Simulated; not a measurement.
Results of a calculation; reference values are marked as such.
All-electron atom: Ga3+ in [Ar] 3d10.

Level of theory: scalar-relativistic Kohn-Sham, LDA (Slater exchange, VWN5 correlation), spin-unpolarised, spherical densities, finite nucleus; Fermi nuclear charge, rms radius 3.9973 fm (a radial shooting solver on a logarithmic mesh with Libxc functionals).

Energy parts (hartree):
total: -1938.95667
kinetic: 1971.18335
electron-nucleus: -4641.01624
Hartree: 802.71103
exchange-correlation: -71.83482

Orbitals (lengths in bohr, moments of r in powers of bohr; r(max) is where P^2 peaks; r(90%) holds 90 % of the orbital's charge):
[
 {"orbital": "1s", "occ.": "2", "eigenvalue (hartree)": "-376.4902", "<r^4>": "0.00002612", "r(max)": "0.03183", "<r>": "0.04867", "r(90%)": "0.0870"},
 {"orbital": "2s", "occ.": "2", "eigenvalue (hartree)": "-47.53840", "<r^4>": "0.005471", "r(max)": "0.1827", "<r>": "0.2182", "r(90%)": "0.338"},
 {"orbital": "2p", "occ.": "6", "eigenvalue (hartree)": "-41.59339", "<r^4>": "0.004021", "r(max)": "0.1464", "<r>": "0.1909", "r(90%)": "0.312"},
 {"orbital": "3s", "occ.": "2", "eigenvalue (hartree)": "-6.65936", "<r^4>": "0.3941", "r(max)": "0.5652", "<r>": "0.6532", "r(90%)": "0.979"},
 {"orbital": "3p", "occ.": "6", "eigenvalue (hartree)": "-4.86662", "<r^4>": "0.5190", "r(max)": "0.5670", "<r>": "0.6795", "r(90%)": "1.05"},
 {"orbital": "3d", "occ.": "10", "eigenvalue (hartree)": "-1.94253", "<r^4>": "1.513", "r(max)": "0.5310", "<r>": "0.7871", "r(90%)": "1.34"},
 {"orbital": "4s", "occ.": "0", "eigenvalue (hartree)": "-1.34886", "<r^4>": "27.37", "r(max)": "1.703", "<r>": "1.937", "r(90%)": "2.83"},
 {"orbital": "4p", "occ.": "0", "eigenvalue (hartree)": "-0.99846", "<r^4>": "51.55", "r(max)": "1.960", "<r>": "2.253", "r(90%)": "3.33"},
 {"orbital": "4d", "occ.": "0", "eigenvalue (hartree)": "-0.54662", "<r^4>": "244.5", "r(max)": "2.868", "<r>": "3.293", "r(90%)": "4.93"},
 {"orbital": "4f", "occ.": "0", "eigenvalue (hartree)": "-0.30218", "<r^4>": "1541", "r(max)": "4.623", "<r>": "5.295", "r(90%)": "7.83"}
]

The highest occupied level is 3d at -52.859 eV. The electron density at the nucleus is 2.838e+04 e/bohr^3 (large components only). Summed over all electrons, <r^2> = 12.58 bohr^2, which gives a Langevin (diamagnetic) susceptibility term of -9.96 x 10^-6 cm^3/mol. The density falls to 0.001 e/bohr^3 at r = 2.58 bohr.

The calculation behind this took 3.3 s (wall time) on one thread (processor not recorded).
